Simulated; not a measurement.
The numbers below are computed, except where a source is named.
The actinium ion Ac2+, configuration [Rn] 7s1. Level of theory: non-relativistic Kohn-Sham, exchange-only B88, spin-polarised, spherical densities, point nucleus; open shells are filled with parallel spins first (spin-orbit coupling, left out, can overturn this in heavy ions); relativity is left out, which matters for an element this heavy (a radial shooting solver on a logarithmic mesh with Libxc functionals).

Normalised radial functions P(r) = r R(r), r in bohr:

```
   r/bohr * 5d up (the largest magnitude, 1.2, reaches the edge; | marks zero)
 0.001072                             *
 0.001719                             *
 0.002779                             *
 0.004491                             *
 0.007199                             *
  0.01163                             *
   0.0188                             |*
  0.03014                             | *
  0.04871                             |     *
  0.07873                             |         *
   0.1262                             |      *
    0.204                      *      |
   0.3296               *             |
   0.5285                             |        *
    0.854                             |                          *
     1.38                             |              *
    2.213                             | *
    3.576                             *
    5.779                             *
    9.265                             *
```

5d up: eigenvalue -100.29 eV, 2 radial nodes at r = 0.166, 0.455 bohr, <r> = 0.952 bohr, 90 % of the charge inside 1.39 bohr.

The run behind this took 0.45 s (wall time) on one thread of Arm Neoverse N1. The host was shared with other jobs.
